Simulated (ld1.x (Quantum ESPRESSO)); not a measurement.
## Pseudopotential generation for Zn: TM, Wu–Cohen, scalar-relativistic.

- Element: zinc (Zn)
- Generator: ld1.x (Quantum ESPRESSO) 7.5
- Type: norm-conserving Troullier–Martins (Kleinman–Bylander form)
- Functional: Wu–Cohen
- Relativity: scalar-relativistic
- Frozen core: [Ar]
- Valence charge: 12
- Reference configuration: 3d10 4s2 4p0
- Partial waves: 4s (bound): rc 1.65 bohr; 4p (bound, empty): rc 2.95 bohr; 3d (bound): rc 1.45 bohr
- Local potential: the d channel
- Core correction: none

All-electron outer shells of the reference configuration (Wu–Cohen, scalar-relativistic, ld1.x):

```
shell  level (eV)  outermost node (bohr)  outermost maximum (bohr)
   3s     -129.00                   0.28                      0.59
   3p      -83.32                   0.25                      0.59
   3d      -10.18                      –                      0.56
   4s       -6.02                   0.85                      2.09
   4p       -1.06                   0.92                      3.00
```

Q: Estimate the cutoffs (Ry, on a coarse ladder) from which the occupation-weighted sum of valence levels, in a spherical-Bessel basis at the reference potential, stays within 10 and 1 mRy of its value at 400 Ry.

A: 140 Ry and 230 Ry.

Q: What does a ghost test show?

A: Ghost states, extra bound levels that the all-electron valence spectrum of the same l lacks: s at -225.5 eV, p at -66.6 eV. A true bound ghost makes a file unfit for plane-wave use.

Q: Which valence shell sets the plane-wave cutoff?

A: 3d: its level needs 140 Ry to come within 1 mRy, against 30 Ry for 4s.

Its largest configuration-test error is -616 meV (3d8 4s0 4p0). 1 of 7 tests not solved or not reliable. Not counted: 3d10 4s0 4p2 (solver errors, printed error -11.3 eV).

Cost: the calculation behind this took 2.8 s of wall time on one thread (processor not recorded).
